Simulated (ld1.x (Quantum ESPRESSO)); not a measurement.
Pseudopotential generation for beryllium (Be): PAW, LDA (PZ), non-relativistic.

ld1.x (Quantum ESPRESSO) 7.5 input, shortened:

```
&input
   title='Be', zed=4., rel=0, dft='PZ', iswitch=3,
   config='[He] 2s0 2p0 3d-2'
 /
 &inputp
   pseudotype=3, lpaw=.true., tm=.true., lloc=-1, rcloc=1.55,
   nlcc=.false.,
   which_augfun='PSQ', rmatch_augfun_nc=.true.
 /
6
1S  1  0   2.00   0.00  0.65  0.80  0.0
2S  2  0   0.00   0.00  0.65  0.80  0.0
2P  2  1   0.00   0.00  1.65  2.15  0.0
2P  2  1   0.00  -0.35  1.65  2.15  0.0
3D  3  2  -2.00   0.30  1.65  2.20  0.0
3D  3  2  -2.00   1.10  1.65  2.20  0.0
 &test
   configts(1)='1s2 2s0 2p0'
 /
```

All-electron outer shells of the reference configuration (LDA (PZ), non-relativistic, ld1.x):

| shell | level (eV) | outermost node (bohr) | outermost maximum (bohr) |
| --- | --- | --- | --- |
| 1s | -130.77 | – | 0.27 |
| 2s | -20.34 | 0.58 | 1.71 |
| 2p | -16.90 | – | 1.53 |

Task: Does the generator finish with these settings?

Result: Yes, a potential is produced and its reference levels are reproduced.

Task: Estimate the cutoffs (Ry, on a coarse ladder) from which the occupation-weighted sum of valence levels, in a spherical-Bessel basis at the reference potential, stays within 10 and 1 mRy of its value at 400 Ry.

Result: 70 Ry and 140 Ry. The cutoffs count occupied waves only; the empty 2s level needs 120 Ry at the loose tolerance.

Task: Does the potential have ghost states?

Result: No extra level below or beside the all-electron valence levels (s, p, d, f tested).

Task: Is the overlap operator S = 1 + Σ q|β⟩⟨β| positive definite (Bessel basis up to 400 Ry)?

Result: Yes: its lowest eigenvalue is 0.22 (s channel).

Task: Tests: 1s2 2s2 2p0; 1s2 2s1 2p0; 1s2 2s1.5 2p0; 1s1 2s2 2p0; 1s2 2s0 2p1; 1s2 2s1 2p1; 1s2 2s0 2p2. Which has the largest error in its energy relative to the reference configuration, and how large is it?

Result: 1s1 2s2 2p0, with -43 meV (all-electron minus pseudo) on +99.41 eV.

Time and hardware: the calculation behind this took 1.7 s of wall time on one thread (processor not recorded).
